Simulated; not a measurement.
Problem. Name a neutral molecule of C, F, Mo, O and H with zero-point energy (PBE0-D4/def2-TZVP) between 120 and 136 kJ/mol and HOMO energy (PBE0/def2-TZVPP) between -9.55 and -9.25 eV (PBE0-D4/def2-TZVP geometry).

Solution. `C[O][Mo](=[O])(=[O])[F]` (133.5 kJ/mol, -9.31 eV). Other molecules can fit too; these were computed, each in one conformer that needn't be the lowest.

Wall-clock time of a run on this molecule: PBE0-D4/def2-TZVP vibrational analysis, 2.7 min. It ran on 4 threads of Arm Neoverse V1. Shared host; development build.
